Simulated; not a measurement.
Gas-phase electronic energies from the program, PBE0-D4/def2-TZVP geometries. CBS: MP2 limit from def2 TZ/QZ plus the TZ coupled-cluster correction, frozen cores. DFT in def2-TZVPP. B3LYP here is the variant with VWN-RPA as its local correlation; programs differ in this. Each species was taken in one conformer, which may not be the lowest. Close contacts that the SMILES don't draw, and that count in the energies: H···Al 2.01 Å in `[AlH2][SiH2][SiH2][SiH3]`.

Consider the formal exchange of groups at the Si–Si bond: `[AlH2][SiH2][SiH2][SiH3]` + `O=CC1(O)CC1` → `O=C[SiH2][SiH2][AlH2]` + `OC1([SiH3])CC1`.

`[AlH2][SiH2][SiH2][SiH3]`:

Cartesian coordinates in Å:
```
Al -1.018 -1.551 -0.746
Si -0.213 0.590 -1.668
Si 0.167 1.629 0.390
Si 0.882 -0.305 1.488
H -2.438 -1.518 -0.032
H -0.307 -2.925 -1.100
H 1.099 0.516 -2.373
H -1.156 1.378 -2.512
H 1.162 2.728 0.515
H -1.109 2.044 1.036
H -0.083 -1.398 1.022
H 2.206 -0.783 1.013
H 0.810 -0.406 2.968
```

`O=CC1(O)CC1`:

Cartesian coordinates in Å:
```
O 0.741 0.717 2.272
C 0.095 0.784 1.255
C 0.255 -0.192 0.173
O 1.191 -1.171 0.425
C 0.085 0.301 -1.243
C -0.970 -0.552 -0.630
H -0.651 1.585 1.086
H 1.540 -0.967 1.306
H 0.761 -0.161 -1.951
H -0.116 1.353 -1.408
H -1.920 -0.104 -0.361
H -1.012 -1.593 -0.922
```

`O=C[SiH2][SiH2][AlH2]`:

Cartesian coordinates in Å:
```
O -2.320 2.053 -1.667
C -2.164 1.457 -0.634
Si -0.429 1.127 0.140
Si 0.186 -1.093 -0.299
Al 2.362 -1.528 0.731
H -3.050 1.035 -0.099
H 0.544 2.095 -0.428
H -0.538 1.323 1.614
H -0.902 -1.944 0.267
H 0.181 -1.259 -1.781
H 3.696 -1.280 -0.091
H 2.433 -1.987 2.248
```

`OC1([SiH3])CC1`:

Z-matrix (Å, degrees):
```
C
Si 1 1.870
C 1 1.497 2 120.1
O 1 1.409 2 114.9 3 140.8
C 1 1.508 2 120.9 3 -70.5
H 2 1.488 1 109.3 3 41.7
H 2 1.486 1 111.0 3 -79.2
H 2 1.490 1 109.5 3 161.0
H 3 1.083 1 115.0 2 141.1
H 3 1.083 1 119.1 2 -1.4
H 4 0.962 1 108.0 2 72.3
H 5 1.084 1 119.1 2 0.4
H 5 1.083 1 115.7 2 -143.2
```

CCSD(T)/CBS gives +66.7 kJ/mol.

(1) Another level gave +43.0 kJ/mol. Which?
A. B3LYP/def2-TZVPP
B. r2SCAN/def2-TZVPP
C. CCSD(T)/def2-TZVPP
D. HF/def2-TZVPP

Largest T1 diagnostic among the species: 0.016.

Results:

(1) D. HF/def2-TZVPP 43.0, CCSD(T)/def2-TZVPP 68.7, B3LYP 57.5, r2SCAN 82.3 kJ/mol.

The D4 term adds +8.4 kJ/mol with B3LYP and +4.4 kJ/mol with PBE0; it sums over pairs of atoms, weighted by their polarisabilities, and B3LYP, whose exchange is more repulsive, gets the larger term. In def2-TZVPP, CCSD(T) changes the Hartree–Fock value by +25.7 kJ/mol (the triples alone add +4.8 kJ/mol) and MP2 changes it by +24.7 kJ/mol.

CCSD(T)/CBS has its own doubt, a few kJ/mol and more with outer-core shells, so smaller differences from it don't rank the levels.

Wall times of runs on species here (12 to 13 atoms): PBE0-D4/def2-TZVPP single point (4 runs), 2.2 to 5.5 s each; PBE0-D4/def2-TZVP relaxation (4 runs), 18 s to 2.9 min each; CCSD(T)/def2-TZVPP single point (4 runs), 1.8 to 3.5 min each; PBE0-D4/def2-TZVP vibrational analysis, 4 min. They ran on 4 threads of Arm Neoverse V1 or Intel Xeon Platinum 8488C. The hosts were shared with other jobs. The program was a development build.
